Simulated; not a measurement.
Consider the ligand exchange at the Si–N bond: `N[SiH2]C(O)Cl` + HCl → `OC(Cl)[SiH2]Cl` + NH₃.

Gas-phase electronic energies from the program, PBE0-D4/def2-TZVP geometries. CBS: MP2 limit from def2 TZ/QZ plus the TZ coupled-cluster correction, frozen cores. This one scheme is used for every species. Functionals use def2-TZVPP. Each species was taken in one conformer, which may not be the lowest.

```json
{"level": "CAM-B3LYP-D4", "ΔE (kJ/mol)": "-32.9"}
{"level": "CCSD/def2-TZVPP", "ΔE (kJ/mol)": "-34.3"}
```

(1) What does CCSD(T)/CBS give? (An estimate is asked.)

Largest T1 diagnostic among the species: 0.012.

Answers

(1) The program gave: -38.3 kJ/mol. The listed levels differ from it by 5.4, 4.0 kJ/mol.

Leaving LDA and LC-ωPBE aside and taking each functional with its dispersion term where it has one, the values, not all of them listed here, spread over 7.0 kJ/mol, from B97M-V to CAM-B3LYP-D4. LDA lies +11.0 kJ/mol from PBE without D4. At CCSD(T), def2-SVP lies +6.6 kJ/mol from the extrapolated value and def2-TZVPP +4.3 kJ/mol.

CCSD(T)/CBS has its own doubt, a few kJ/mol and more with outer-core shells, so smaller differences from it don't rank the levels.

Wall times of runs on species here (2 to 11 atoms): PBE0-D4/def2-TZVPP single point (4 runs), 0.2 to 4.3 s each; PBE0-D4/def2-TZVP vibrational analysis (4 runs), 1.5 s to 3 min each. They ran on 2 to 4 threads of various AMD EPYC and Arm Neoverse processors (where recorded). Some hosts were shared with other jobs. The program was a development build.
